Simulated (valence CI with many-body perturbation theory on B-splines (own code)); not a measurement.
**Mt XCVI: calculated level list**

Calculated by valence CI with perturbative core correlation (CI+MBPT): four valence electrons over a frozen Dirac-Fock core [Ne], radial functions for each j: 11 s, 11 p, 10 d, 8 f, 5 g, 2 h, with the one-electron correlation potential Σ1, the two-electron term Σ2, the three-electron term Σ3, Breit, model QED; selected CI, second order for the rest, scaled by the run's own slope (own B-spline code, finite nucleus).

The last digits are not significant, and no measured levels were compared; by estimate large intervals hold to a few tenths of a per cent, small ones and those within an open d or f shell to about a per cent. Among the levels kept, up to 700 cm⁻¹ of a level comes from second order outside the variational space, and about a tenth of that is noise between levels of different J, which matters for small intervals.

Levels 46 to 90 of 177, with energies above the lowest level, (3s^2 3p1/2^2) J=0. "Leading %" is the weight of the configuration and term that name the level; weights of strongly mixed levels are sums over their largest components and can fall short, so below about 35 % the name and the second component can differ from the true leading terms, or belong to a minority configuration. In the jj column 3d3/2^4 stands for four electrons in 3d with j = 3/2.

```tsv
No.	Configuration	Term	J	E (× 10³ cm⁻¹)	Leading %	Second component	Leading jj	g
46	3s²3p3d	³D°	3	48567	68	29 % 3s²3p3d ¹F°	3s^2 3p3/2 3d5/2 (99 %)	1.201
47	3s²3p3d	¹P°	1	48725	61	28 % 3s²3p3d ³P°	3s^2 3p3/2 3d5/2 (99 %)	1.063
48	3s3p3d²	⁵G°	2	49393	34	24 % 3s3p3d² ³F°	3s 3p1/2 3d3/2^2 (74 %)	0.692
49	3p³3d	³P°	0	49684	32	15 % 3p³3d ⁵D°	3p1/2^2 3p3/2 3d3/2 (64 %)	
50	3s3p3d²	³G°	3	49700	14	14 % 3s3p3d² ⁵G°	3s 3p1/2 3d3/2^2 (72 %)	0.968
51	3s3p3d²	⁵G°	2	49730	18	14 % 3p³3d ³D°	3p1/2^2 3p3/2 3d3/2 (56 %)	0.853
52	3p³3d	³D°	1	49798	28	22 % 3p³3d ³P°	3p1/2^2 3p3/2 3d3/2 (80 %)	0.996
53	3p³3d	³F°	3	49956	19	16 % 3p³3d ³G°	3p1/2^2 3p3/2 3d3/2 (72 %)	1.019
54	3s3p3d²	³D°	1	50300	32	20 % 3s3p3d² ⁵F°	3s 3p1/2 3d3/2^2 (98 %)	0.809
55	3s3p²3d	⁵D	4	50327	45	35 % 3s3p²3d ⁵F	3s 3p1/2 3p3/2 3d5/2 (99 %)	1.356
56	3s3p3d²	³P°	0	50331	35	28 % 3s3p3d² ⁵D°	3s 3p1/2 3d3/2^2 (65 %)	
57	3s3p3d²	³P°	1	50416	14	10 % 3s3p3d² ⁵F°	3s 3p1/2 3d3/2^2 (83 %)	1.043
58	3s3p3d²	³D°	2	50470	15	12 % 3s3p3d² ⁵F°	3s 3p1/2 3d3/2^2 (81 %)	1.095
59	3s3p²3d	³P	2	50605	34	17 % 3s3p²3d ⁵P	3s 3p1/2 3p3/2 3d5/2 (96 %)	1.337
60	3s3p²3d	³G	5	50620	65	35 % 3s3p²3d ⁵F	3s 3p1/2 3p3/2 3d5/2 (100 %)	1.236
61	3s3p²3d	³F	3	50724	36	36 % 3s3p²3d ⁵P	3s 3p1/2 3p3/2 3d5/2 (99 %)	1.311
62	3s3p²3d	³D	3	50858	58	15 % 3s3p²3d ³F	3s 3p1/2 3p3/2 3d5/2 (95 %)	1.243
63	3s3p²3d	³P	1	50911	31	28 % 3s3p²3d ³D	3s 3p1/2 3p3/2 3d5/2 (99 %)	1.160
64	3s3p²3d	³F	4	50925	41	31 % 3s3p²3d ¹G	3s 3p1/2 3p3/2 3d5/2 (95 %)	1.151
65	3s3p²3d	¹D	2	50978	34	16 % 3s3p²3d ³P	3s 3p1/2 3p3/2 3d5/2 (98 %)	1.086
66	3s3p²3d	³D	3	51039	30	18 % 3s²3d² ³F	3s 3p1/2 3p3/2 3d5/2 (81 %)	1.151
67	3s3p²3d	³F	4	51061	49	20 % 3s3p²3d ³G	3s 3p1/2 3p3/2 3d5/2 (83 %)	1.141
68	3s3p²3d	³P	1	51100	20	18 % 3s²3d² ³P	3s 3p1/2 3p3/2 3d5/2 (82 %)	1.096
69	3s²3d²	³P	2	51252	15	13 % 3s3p²3d ¹D	3s 3p1/2 3p3/2 3d5/2 (69 %)	1.161
70	3s3p²3d	³F	3	51276	21	20 % 3s3p²3d ¹F	3s 3p1/2 3p3/2 3d5/2 (82 %)	1.118
71	3s3p²3d	³D	1	51285	29	22 % 3s3p²3d ³S	3s 3p1/2 3p3/2 3d5/2 (92 %)	1.134
72	3s3p²3d	³P	0	51313	54	41 % 3s3p²3d ¹S	3s 3p1/2 3p3/2 3d5/2 (98 %)	
73	3s3p²3d	³D	2	51430	32	27 % 3s3p²3d ³P	3s 3p1/2 3p3/2 3d5/2 (99 %)	1.150
74	3s²3d²	³F	3	51732	58	13 % 3s3p²3d ³F	3s^2 3d3/2 3d5/2 (58 %)	1.053
75	3s²3d²	¹G	4	51812	61	18 % 3s²3d² ³F	3s^2 3d3/2 3d5/2 (78 %)	1.040
76	3s²3d²	³P	2	51842	33	16 % 3s²3d² ¹D	3s^2 3d3/2 3d5/2 (65 %)	1.143
77	3s²3d²	³P	1	51900	73	10 % 3s3p²3d ³P	3s^2 3d3/2 3d5/2 (73 %)	1.450
78	3p²3d²	³F	2	52629	41	20 % 3p²3d² ⁵G	3p1/2^2 3d3/2^2 (99 %)	0.757
79	3p²3d²	³P	0	52988	59	24 % 3p²3d² ⁵D	3p1/2^2 3d3/2^2 (99 %)	
80	3s3p3d²	⁵G°	3	53479	31	20 % 3s3p3d² ⁵F°	3s 3p1/2 3d3/2 3d5/2 (95 %)	1.082
81	3s3p3d²	³D°	2	53535	23	20 % 3s3p3d² ⁵D°	3s 3p1/2 3d3/2 3d5/2 (89 %)	1.206
82	3p³3d	³F°	4	53550	21	12 % 3s3p3d² ³G°	3s 3p1/2 3d3/2 3d5/2 (57 %)	1.134
83	3s3p3d²	⁵D°	1	53613	36	34 % 3s3p3d² ⁵P°	3s 3p1/2 3d3/2 3d5/2 (98 %)	1.747
84	3s3p3d²	⁵G°	4	53662	25	18 % 3s3p3d² ³G°	3s 3p1/2 3d3/2 3d5/2 (66 %)	1.145
85	3p³3d	³D°	2	53785	20	16 % 3p³3d ³P°	3p1/2^2 3p3/2 3d5/2 (71 %)	1.165
86	3s3p3d²	³G°	5	53874	32	31 % 3s3p3d² ³H°	3s 3p1/2 3d3/2 3d5/2 (100 %)	1.081
87	3s3p3d²	³G°	3	53879	42	16 % 3s3p3d² ³F°	3s 3p1/2 3d3/2 3d5/2 (100 %)	0.986
88	3p³3d	³D°	3	53914	19	9 % 3p³3d ¹F°	3p1/2^2 3p3/2 3d5/2 (57 %)	1.195
89	3s3p3d²	³H°	4	53932	45	22 % 3s3p3d² ¹G°	3s 3p1/2 3d3/2 3d5/2 (94 %)	0.925
90	3s3p3d²	³D°	2	53978	25	11 % 3s3p3d² ¹D°	3s 3p1/2 3d3/2 3d5/2 (98 %)	1.018
```

Run time: the calculation behind this took 3.5 min of wall time on one thread of Arm Neoverse N1. The host was shared with other jobs, which can slow a run.
